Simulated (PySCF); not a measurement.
Ligand exchange on a metal centre used in film growth or etching (Zn OCH3-N(CH3)2). Isolated molecules, 0 K electronic values unless said otherwise. One relaxed conformer stands for each flexible species; it need not be the lowest.

Level of theory: B3LYP-D3(BJ)/def2-TZVP // r2SCAN-D4/def2-SVP (PySCF). B3LYP has the VWN-RPA correlation part, as in Gaussian. 

| species | charge on the central atom (Mulliken) (e) | coordination number | mean distance from the central atom to its bonded neighbours (Å) | charge on the central atom (meta-Löwdin) (e) | HOMO (eV) |
|---|---|---|---|---|---|
| 0 of 2 OCH3 replaced by N(CH3)2 | 0.58 | 2 | 1.762 | 1.30 | -7.25 |
| 1 of 2 OCH3 replaced by N(CH3)2 ([Zn(OCH3)(N(CH3)2)]) | 0.38 | 2 | 1.784 | 1.20 | -5.75 |
| 2 of 2 OCH3 replaced by N(CH3)2 ([Zn(N(CH3)2)2]) | 0.16 | 2 | 1.800 | 1.13 | -5.53 |
